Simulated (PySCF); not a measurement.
## Finite-field polarisability of At²⁺ (astatine, charge +2)

[Xe] 4f14 5d10 6s2 6p3, high-spin 4S determinant. Computed with PySCF 2.14 in aug-cc-pwCVTZ-PP with ECP60MDF (8s7p6d4f1g, 96 functions), with a scalar-relativistic core potential. Frozen: 5s2 5p6 5d10. Energy changes in a uniform field (μhartree):

```tsv
axis	F (au)	HF	MP2	CCSD	CCSD(T)
x	0.0036	-102.785	-102.747	-102.880	-102.911
x	0.0072	-411.212	-411.058	-411.588	-411.712
```

Q: Derive α along x at CCSD(T) from the two fields.

A: With ΔE = −αF²/2 − γF⁴/24, α = −(16 ΔE(F) − ΔE(2F))/(6F²) = 15.88 bohr³.

Q: And the mean polarisability at each level?

A: HF 15.86, MP2 15.86, CCSD 15.88, CCSD(T) 15.88 bohr³.

Spin-orbit coupling is strong in this species (close to jj coupling), so the high-spin LS determinant is a model state, not a physical level.
